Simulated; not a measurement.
A set of 12 reactions (ligand exchange), with CCSD(T)/CBS values in kJ/mol:

```csv
reaction,ΔE
`FCOC(F)[SiH3]` + `O[Si]F` → `F[Si]O[SiH3]` + `FCOCF`,-126.4
`C[C](C)([AlH2])S` + `C[SiH](N)Cl` → `C[SiH](Cl)[NH][AlH2]` + `CC(C)S`,-127.5
`N[SiH](F)[SeH]` + `N[SiH](O)S` → `N[Si@H](F)S[Si@@H](N)O` + H₂Se,-18.9
`BO[C](=O)[GeH3]` + `N=CO` → `BOC=N` + `O=[C](O)[GeH3]`,-3.8
`C=C[SiH2]CN` + `[NH2][AlH2]` → `NC[SiH2][NH][AlH2]` + `C=C`,-59.7
`[F][GeH2][CH2]Cl` + `OC(F)(F)F` → `[F][GeH2][O]C(F)(F)F` + `CCl`,-58.2
`[OH][In]([F])[Br]` + NH₃ → `[NH2][In]([OH])[Br]` + H–F,32.1
`OCB(F)Br` + H₂S → `OCB(F)S` + HBr,12.8
`CB(N)[SiH2]O` + `O[SiH]1C=C1` → `O[SiH2]O[SiH]1C=C1` + `CBN`,-152.1
`[NH2][AlH][SiH2]S` + `BO` → `B[O][AlH][NH2]` + `[SiH3]S`,-130.8
`[NH2][AlH][SiH2][SiH2]Cl` + `C=C=N` → `C=C=N[SiH2]Cl` + `[NH2][AlH][SiH3]`,-55.6
`[NH2][Al]1[CH2]C[O]1` + CH₃OH → `C[O][Al]1[CH2]C[O]1` + NH₃,-46.6
```

Gas-phase electronic energies from the program, PBE0-D4/def2-TZVP geometries. CCSD(T)/CBS adds triple-zeta CCSD(T) − MP2 to the extrapolated MP2 energy (def2 sets, frozen cores). This one scheme is used for every species. DFT in def2-TZVPP. B3LYP here is the variant with VWN-RPA as its local correlation; programs differ in this. Elements past krypton have def2 core potentials. For Br, Ge, In, Se outer-core shells are correlated without core-valence functions, which leaves a few kJ/mol of doubt a bond. Scalar relativity is left out up to krypton. One conformer a species, not always the lowest.

Question: Give the mean, mean absolute and largest difference (level minus CCSD(T)/CBS, kJ/mol) for: PBE-D4, PBE0-D4, B3LYP-D4, ωB97X-V, B2PLYP, PBE, r2SCAN, PBE0, B3LYP, MP2/def2-TZVPP, SCS-MP2/def2-TZVPP, CCSD(T)/def2-TZVPP, MP2/CBS(def2), CCSD/CBS(def2). (An estimate is asked.)

Answer: Computed: 
```csv
level,mean,mean absolute,largest
PBE-D4,9.1,11.2,25.9
PBE0-D4,5.5,7.0,17.6
B3LYP-D4,-0.7,2.9,10.6
ωB97X-V,0.9,2.7,11.2
B2PLYP,-2.5,4.4,9.3
PBE,9.2,10.2,23.9
r2SCAN,1.4,3.3,13.1
PBE0,5.5,6.2,15.6
B3LYP,-0.7,4.4,14.8
MP2/def2-TZVPP,-3.7,3.9,-10.7
SCS-MP2/def2-TZVPP,-4.8,5.0,-13.2
CCSD(T)/def2-TZVPP,-1.2,1.3,-3.2
MP2/CBS(def2),-2.5,3.3,-9.9
CCSD/CBS(def2),-1.2,2.2,-4.6
```

The largest T1 diagnostic in the set is 0.015, for `BO[C](=O)[GeH3]` (customary mark 0.02).

CCSD(T)/CBS is a level of theory with its own doubt, and the functionals carry their triple-zeta basis error, so these figures describe this set and don't rank the functionals.

Wall times of runs on species here (2 to 14 atoms): PBE-D4/def2-TZVPP single point (47 runs), 0.2 to 8 s each on 2 to 4 threads, plus one NVIDIA H100 GPU for one of the runs; B3LYP-D4/def2-TZVPP single point (47 runs), 0.25 to 14 s each on 2 to 4 threads, plus one NVIDIA H100 GPU for one of the runs; PBE0-D4/def2-TZVP relaxation (47 runs), 0.6 s to 3.1 min each on 2 to 4 threads, plus one NVIDIA H100 GPU for 4 of the runs; PBE0-D4/def2-TZVP vibrational analysis (33 runs), 1.2 s to 6.5 min each on 2 to 4 threads, plus one NVIDIA H100 GPU for 2 of the runs. They ran on various AMD EPYC, Arm Neoverse and Intel Xeon processors (where recorded). Some hosts and some GPUs were shared, so the times are rough. The program was a development build.
